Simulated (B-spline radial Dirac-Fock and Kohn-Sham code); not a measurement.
# What relativity does to the binding energies of Po³⁺

System: the Po³⁺ ion, 1s2 2s2 2p6 3s2 3p6 3d10 4s2 4p6 4d10 4f14 5s2 5p6 5d10 6s2 6p1.

Both columns are ΔSCF binding energies of the configuration average from a B-spline atomic structure program: non-relativistic Hartree-Fock with a point nucleus, and Dirac-Fock with a finite nucleus and the Coulomb interaction alone, averaged over the two j levels with weights 2j+1.

| shell | Hartree-Fock (eV) | Dirac-Fock (eV) | shift (eV) | shift (%) |
| --- | --- | --- | --- | --- |
| 1s | 83646.1 | 93670.3 | +10024.21 | +11.98 |
| 2s | 14326.5 | 17043.8 | +2717.22 | +18.97 |
| 2p | 13787.3 | 14709.8 | +922.48 | +6.69 |
| 3s | 3528.8 | 4214.9 | +686.13 | +19.44 |
| 3p | 3271.1 | 3531.0 | +259.94 | +7.95 |
| 3d | 2795.1 | 2769.8 | -25.38 | -0.91 |
| 4s | 860.6 | 1037.4 | +176.74 | +20.54 |
| 4p | 745.2 | 807.6 | +62.42 | +8.38 |
| 4d | 533.0 | 523.2 | -9.78 | -1.84 |
| 4f | 242.0 | 218.4 | -23.68 | -9.78 |
| 5s | 187.5 | 222.5 | +35.06 | +18.70 |
| 5p | 145.1 | 154.2 | +9.03 | +6.22 |
| 5d | 73.74 | 69.49 | -4.25 | -5.76 |
| 6s | 41.49 | 46.97 | +5.48 | +13.20 |
| 6p | 33.46 | 34.35 | +0.89 | +2.66 |

Relativity binds 1s, 2s, 2p, 3s, 3p, 4s, 4p, 5s, 5p, 6s, 6p more strongly, among those listed most of all 4s in relative terms, and 3d, 4d, 4f, 5d more weakly, because the contracted s and p shells screen the nucleus better.

Values without a named source are computed, but for edge energies of neutral atoms, which are taken from tables.
